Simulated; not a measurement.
Computed with an electronic-structure code on PBE0-D4/def2-TZVP structures; ΔE is electronic, products minus reactants. CBS: MP2 limit from def2 TZ/QZ plus the TZ coupled-cluster correction, frozen cores. This one scheme is used for every species. Functionals use def2-TZVPP. HSE06 is defined as in plane-wave codes. For Se outer-core shells are correlated without core-valence functions, which leaves a few kJ/mol of doubt a bond. Scalar relativity is left out up to krypton. One conformer a species, not always the lowest.

`CNBO` + `B1C[Se]1` → `CB1C[Se]1` + `NBO`  (formal exchange of groups at a C–N bond)

```csv
level,ΔE (kJ/mol)
r2SCAN-D4,-93.2
HSE06,-90.4
```

Problem. What does CCSD(T)/CBS give? (An estimate is asked.)

Solution. The program gave: -88.9 kJ/mol. The listed levels differ from it by -4.3, -1.5 kJ/mol.

Problem. What do rigid-rotor, harmonic-oscillator terms from PBE0-D4/def2-TZVP frequencies (298.15 K, 1 bar) make of the CCSD(T)/CBS value? (An estimate is asked.)

Solution. The calculation gave: ΔZPE = -0.3 kJ/mol, ΔH = -87.9 kJ/mol, ΔS = 11 J/(mol·K), ΔG = -91.1 kJ/mol.

Largest T1 diagnostic among the species: 0.015.

At CCSD(T), def2-SVP lies +11.8 kJ/mol from the extrapolated value and def2-TZVPP +0.9 kJ/mol. Leaving LDA and LC-ωPBE aside and taking each functional with its dispersion term where it has one, the values, not all of them listed here, spread over 9.8 kJ/mol, from B97M-V to ωB97X-V.

CCSD(T)/CBS has its own doubt, a few kJ/mol and more with outer-core shells, so smaller differences from it don't rank the levels.

Wall-clock times of runs on species here (6 to 10 atoms): LC-wPBE/def2-TZVPP single point (4 runs), 1.1 to 4.1 s each; r2SCAN-D4/def2-TZVPP single point (4 runs), 1.7 to 7.5 s each; B97M-V/def2-TZVPP single point (4 runs), 3.2 to 15 s each; PBE0-D4/def2-TZVP vibrational analysis (4 runs), 44 s to 3.3 min each. They ran on 2 threads of various AMD EPYC and Arm Neoverse processors (where recorded). Some hosts were shared, and the program was a development build.
